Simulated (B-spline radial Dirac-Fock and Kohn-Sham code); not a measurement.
**X-ray form factors of actinium in several charge states**

Method: Dirac-Fock densities. Computed with a radial atomic solver.

Configurations: Ac [Rn] 6d1 7s2; Ac³⁺ [Xe] 4f14 5d10 6s2 6p6; Ac⁵⁺ [Xe] 4f14 5d10 6s2 6p4; Ac⁶⁺ [Xe] 4f14 5d10 6s2 6p3; Ac⁹⁺ [Xe] 4f14 5d10 6s2. The first column is f₀ of Ac, the others are differences from it.

```
s (Å⁻¹)      Ac  Δ Ac³⁺  Δ Ac⁵⁺  Δ Ac⁶⁺  Δ Ac⁹⁺
      0  89.000  -3.000  -5.000  -6.000  -9.000
    0.1  82.972  -0.526  -1.866  -2.576  -4.821
    0.2  74.322  +0.180  -0.098  -0.294  -1.085
    0.3  66.348  -0.002  +0.161  +0.231  +0.361
    0.4  59.518  -0.036  +0.084  +0.160  +0.431
    0.5  53.682  -0.009  -0.005  +0.006  +0.088
    0.7  44.108  +0.007  -0.031  -0.056  -0.154
    0.9  36.862  -0.001  +0.001   0.000  -0.009
    1.1  31.282  -0.002  +0.010  +0.018  +0.050
    1.4  24.778   0.000  +0.001  +0.002  +0.007
```
